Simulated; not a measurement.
Gas-phase electronic energies from the program, PBE0-D4/def2-TZVP geometries. CBS: MP2 limit from def2 TZ/QZ plus the TZ coupled-cluster correction, frozen cores. This one scheme is used for every species. DFT in def2-TZVPP. B3LYP here is the variant with VWN-RPA as its local correlation; programs differ in this. For Ge outer-core shells are correlated without core-valence functions, which leaves a few kJ/mol of doubt a bond. Scalar relativity is left out up to krypton. One conformer a species, not always the lowest.

`C[S][GeH3]` + `CC#CO` → `CC#C[O][GeH3]` + CH₃SH  (ligand exchange at a Ge–S bond)

```json
{"level": "PBE-D4", "ΔE (kJ/mol)": "14.2", "difference from CCSD(T)/CBS": "6.4"}
{"level": "r2SCAN-D4", "ΔE (kJ/mol)": "8.3", "difference from CCSD(T)/CBS": "0.5"}
{"level": "PBE0-D4", "ΔE (kJ/mol)": "14.4", "difference from CCSD(T)/CBS": "6.6"}
{"level": "B3LYP-D4", "ΔE (kJ/mol)": "4.6", "difference from CCSD(T)/CBS": "-3.2"}
{"level": "ωB97X-V", "ΔE (kJ/mol)": "4.4", "difference from CCSD(T)/CBS": "-3.4"}
{"level": "ωB97M-V", "ΔE (kJ/mol)": "7.3", "difference from CCSD(T)/CBS": "-0.5"}
{"level": "B2PLYP", "ΔE (kJ/mol)": "1.6", "difference from CCSD(T)/CBS": "-6.2"}
{"level": "PBE", "ΔE (kJ/mol)": "13.0", "difference from CCSD(T)/CBS": "5.2"}
{"level": "r2SCAN", "ΔE (kJ/mol)": "8.2", "difference from CCSD(T)/CBS": "0.4"}
{"level": "PBE0", "ΔE (kJ/mol)": "13.5", "difference from CCSD(T)/CBS": "5.7"}
{"level": "B3LYP", "ΔE (kJ/mol)": "2.6", "difference from CCSD(T)/CBS": "-5.2"}
{"level": "HF/def2-TZVPP", "ΔE (kJ/mol)": "-5.3", "difference from CCSD(T)/CBS": "-13.1"}
{"level": "MP2/def2-TZVPP", "ΔE (kJ/mol)": "3.7", "difference from CCSD(T)/CBS": "-4.1"}
{"level": "SCS-MP2/def2-TZVPP", "ΔE (kJ/mol)": "-1.3", "difference from CCSD(T)/CBS": "-9.1"}
{"level": "CCSD/def2-TZVPP", "ΔE (kJ/mol)": "2.0", "difference from CCSD(T)/CBS": "-5.8"}
{"level": "CCSD(T)/def2-TZVPP", "ΔE (kJ/mol)": "3.0", "difference from CCSD(T)/CBS": "-4.8"}
{"level": "HF/def2-QZVPP", "ΔE (kJ/mol)": "-6.9", "difference from CCSD(T)/CBS": "-14.7"}
{"level": "MP2/def2-QZVPP", "ΔE (kJ/mol)": "6.0", "difference from CCSD(T)/CBS": "-1.8"}
{"level": "SCS-MP2/def2-QZVPP", "ΔE (kJ/mol)": "0.9", "difference from CCSD(T)/CBS": "-6.9"}
{"level": "HF/CBS(def2)", "ΔE (kJ/mol)": "-7.1", "difference from CCSD(T)/CBS": "-14.9"}
{"level": "MP2/CBS(def2)", "ΔE (kJ/mol)": "8.6", "difference from CCSD(T)/CBS": "0.8"}
{"level": "CCSD/CBS(def2)", "ΔE (kJ/mol)": "6.8", "difference from CCSD(T)/CBS": "-1.0"}
{"level": "CCSD(T)/CBS", "ΔE (kJ/mol)": "7.8", "difference from CCSD(T)/CBS": "0"}
```

Largest T1 diagnostic among the species: 0.012.

In def2-TZVPP, CCSD(T) changes the Hartree–Fock value by +8.3 kJ/mol (the triples alone add +0.9 kJ/mol) and MP2 changes it by +9.1 kJ/mol.

CCSD(T)/CBS has its own doubt, a few kJ/mol and more with outer-core shells, so smaller differences from it don't rank the levels.

Wall times of runs on species here (6 to 11 atoms): PBE-D4/def2-TZVPP single point (4 runs), 0.4 to 2.6 s each; B3LYP-D4/def2-TZVPP single point (4 runs), 0.5 to 5.5 s each; B97M-V/def2-TZVPP single point (3 runs), 0.9 to 4.9 s each; PBE0-D4/def2-TZVP relaxation (4 runs), 2.7 to 26 s each; MP2/def2-QZVPP single point (3 runs), 11 to 28 s each; PBE0-D4/def2-TZVP vibrational analysis (3 runs), 7.5 to 69 s each. They ran on 2 to 4 threads of various Arm Neoverse and Intel Xeon processors (where recorded). Some hosts were shared, so the times are rough. The program was a development build.
